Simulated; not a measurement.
Reaction (cleavage of the B–Si bond): `CB[SiH](O)I` + `OCO` → `CBOCO` + `O[SiH2]I`

Gas-phase electronic energies from the program, PBE0-D4/def2-TZVP geometries. CBS: MP2 limit from def2 TZ/QZ plus the TZ coupled-cluster correction, frozen cores. This one scheme is used for every species. DFT in def2-TZVPP. Elements past krypton have def2 core potentials. For I outer-core shells are correlated without core-valence functions, which leaves a few kJ/mol of doubt a bond. Each species was taken in one conformer, which may not be the lowest.

```csv
species,B2PLYP energy (Eh)
`CB[SiH](O)I`,-728.73020
`OCO`,-190.90263
`CBOCO`,-255.67138
`O[SiH2]I`,-664.02212
```

(1) Work out ΔE.

Largest T1 diagnostic among the species: 0.012.

Results:

(1) ΔE = (-255.67138) + (-664.02212) − (-728.73020) − (-190.90263) = -0.06067 Eh = -38.1 kcal/mol. CCSD(T)/CBS gives -36.0 kcal/mol.

From PBE to PBE0 (25 % exact exchange), in def2-TZVPP and without D4, ΔE moves by −1.3 kcal/mol. In def2-TZVPP, CCSD(T) changes the Hartree–Fock value by +5.0 kcal/mol (the triples alone add +0.6 kcal/mol) and MP2 changes it by +4.4 kcal/mol. The D4 term adds +1.8 kcal/mol with B3LYP and +1.0 kcal/mol with PBE0; it sums over pairs of atoms, weighted by their polarisabilities, and B3LYP, whose exchange is more repulsive, gets the larger term.

B3LYP here is the variant with VWN-RPA as its local correlation; programs differ in this.

Wall-clock times of runs on species here (6 to 12 atoms): PBE0-D4/def2-TZVPP single point (4 runs), 1 to 14 s each; PBE0-D4/def2-TZVP relaxation (4 runs), 6 s to 1.9 min each; CCSD(T)/def2-TZVPP single point (4 runs), 12 s to 4.7 min each; PBE0-D4/def2-TZVP vibrational analysis (2 runs), 1.7 to 2.1 min each. They ran on 2 to 4 threads of various AMD EPYC and Arm Neoverse processors. The hosts were shared with other jobs. The program was a development build.
